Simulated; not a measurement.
C7H7CoO3⁻, that is Co(methallyl)(CO)3 with one electron more. Total charge -1; doublet. Geometry PBE-D4/def2-SVP; atoms count from 1.

```xyz
18

Co   -0.4866    0.3588    1.0553
C     0.2369   -1.8501   -0.6847
C     0.5876   -0.4851   -0.7331
C     0.2317    0.3122   -1.9783
C     1.4318    0.1286    0.2545
H     0.5690   -2.4864    0.1498
H    -0.4995   -2.2678   -1.3886
H     0.9681    0.1171   -2.7936
H    -0.7720    0.0393   -2.3639
H     0.2257    1.3992   -1.7676
H     2.0351   -0.5262    0.9048
H     1.9277    1.0766   -0.0144
C    -0.2513    2.0609    1.3878
O    -0.0661    3.2031    1.6170
C    -0.4077   -0.6202    2.5215
O    -0.4167   -1.1674    3.5661
C    -2.1075    0.3319    0.3448
O    -3.2062    0.3753   -0.0775
```

Question: Estimate the Mulliken populations from the PBE0/def2-TZVP orbitals of the program.

Answer: 
```tsv
atom	charge (e)	spin (α − β)	d electrons
Co1	0.33	0.67	7.75
C2	-0.42	0.59	–
C3	0.23	-0.18	–
C4	-0.43	0.01	–
C5	-0.40	0.06	–
H6	0.10	-0.03	–
H7	0.08	-0.03	–
H8	0.09	0.00	–
H9	0.11	0.00	–
H10	0.12	0.00	–
H11	0.09	0.00	–
H12	0.09	-0.01	–
C13	-0.12	0.00	–
O14	-0.21	-0.04	–
C15	-0.15	-0.03	–
O16	-0.20	-0.02	–
C17	-0.10	0.02	–
O18	-0.20	-0.01	–
```
Mulliken values depend strongly on the basis.

Question: Where does the spin sit?

Answer: Summed by element: Co 0.67, C 0.47, H -0.07, O -0.07, of 1 unpaired in all. Largest on single atoms: Co1 0.67, C2 0.59, C3 -0.18.

Question: And the Mayer bond orders between heavy atoms (over 0.3)?

Answer: Co1–C5 0.51 (2.09 Å); Co1–C13 1.03 (1.75 Å); Co1–C15 1.02 (1.76 Å); Co1–C17 1.01 (1.77 Å); C2–C3 1.46 (1.41 Å); C3–C4 0.94 (1.52 Å); C3–C5 1.22 (1.44 Å); C13–O14 2.10 (1.18 Å); C15–O16 2.11 (1.18 Å); C17–O18 2.11 (1.18 Å).
